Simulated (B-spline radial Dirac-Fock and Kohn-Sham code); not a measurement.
Relative photoemission cross sections at 1000 eV: 4d3/2, 4d5/2, Pm to Bk

Calculated with a radial finite-basis atomic code, using independent-particle photoionisation in a Dirac-Hartree-Slater potential with a Latter tail, all multipoles, thresholds from Dirac-Fock ΔSCF. Cross sections are relative to C 1s, computed as 43.31 kb at this energy; β is from the dipole term. Free atoms in their tabulated ground configurations, whose changes along a row show as steps; without correlation, outer binding energies come out low.

| Z | element | σ 4d3/2 | σ 4d5/2 | β 4d5/2 | binding 4d5/2 (eV) |
| --- | --- | --- | --- | --- | --- |
| 61 | Pm | 2.55 | 3.72 | 1.29 | 130.9 |
| 62 | Sm | 2.67 | 3.91 | 1.28 | 137.4 |
| 63 | Eu | 2.80 | 4.10 | 1.26 | 143.8 |
| 64 | Gd | 2.95 | 4.33 | 1.25 | 158.0 |
| 65 | Tb | 3.04 | 4.45 | 1.24 | 156.8 |
| 66 | Dy | 3.15 | 4.62 | 1.22 | 163.3 |
| 67 | Ho | 3.25 | 4.78 | 1.21 | 169.9 |
| 68 | Er | 3.36 | 4.94 | 1.19 | 176.6 |
| 69 | Tm | 3.45 | 5.08 | 1.18 | 183.4 |
| 70 | Yb | 3.54 | 5.22 | 1.16 | 190.2 |
| 71 | Lu | 3.65 | 5.40 | 1.14 | 205.7 |
| 72 | Hf | 3.76 | 5.58 | 1.12 | 221.7 |
| 73 | Ta | 3.87 | 5.75 | 1.10 | 238.3 |
| 74 | W | 3.98 | 5.93 | 1.07 | 255.4 |
| 75 | Re | 4.08 | 6.10 | 1.05 | 273.1 |
| 76 | Os | 4.18 | 6.28 | 1.02 | 291.2 |
| 80 | Hg | 4.55 | 6.93 | 0.90 | 368.9 |
| 81 | Tl | 4.62 | 7.07 | 0.86 | 395.8 |
| 82 | Pb | 4.69 | 7.21 | 0.82 | 423.5 |
| 86 | Rn | 4.89 | 7.70 | 0.61 | 542.1 |
| 88 | Ra | 4.94 | 7.88 | 0.48 | 615.9 |
| 89 | Ac | 4.95 | 7.96 | 0.40 | 652.6 |
| 90 | Th | 4.95 | 8.03 | 0.32 | 689.9 |
| 91 | Pa | 4.95 | 8.09 | 0.23 | 716.5 |
| 92 | U | 4.94 | 8.14 | 0.14 | 748.6 |
| 93 | Np | 4.93 | 8.18 | 0.04 | 780.9 |
| 94 | Pu | 4.90 | 8.24 | -0.05 | 807.9 |
| 95 | Am | 4.88 | 8.26 | -0.15 | 840.6 |
| 96 | Cm | 4.82 | 8.29 | -0.23 | 879.5 |
| 97 | Bk | 4.60 | 8.28 | -0.26 | 906.8 |
